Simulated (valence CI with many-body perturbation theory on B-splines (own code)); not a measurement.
**Which ion has this spectrum?**

A relativistic CI+MBPT calculation for an atom or ion with 65 electrons gives these levels (eV):

```tsv
J	Parity	E	g
3/2	odd	0.00	1.35
3/2	odd	88.04	1.46
5/2	odd	91.58	1.20
1/2	odd	96.16	0.66
3/2	even	116.70	0.79
5/2	even	137.20	1.21
5/2	even	163.76	1.47
1/2	even	173.27	2.07
3/2	even	174.23	1.18
3/2	odd	184.90	1.31
```

The energies are calculated, and their last digits are not significant.

Which is it?
A. Am30+
B. Cm31+
C. Cf33+
D. Es34+

B. Cm31+, ground level (5s^2 5p1/2^2 5p3/2) J=3/2.

Cost: the run behind this took 2.1 min of wall time on one thread of Arm Neoverse V2. The host was shared with other jobs, which can slow a run.
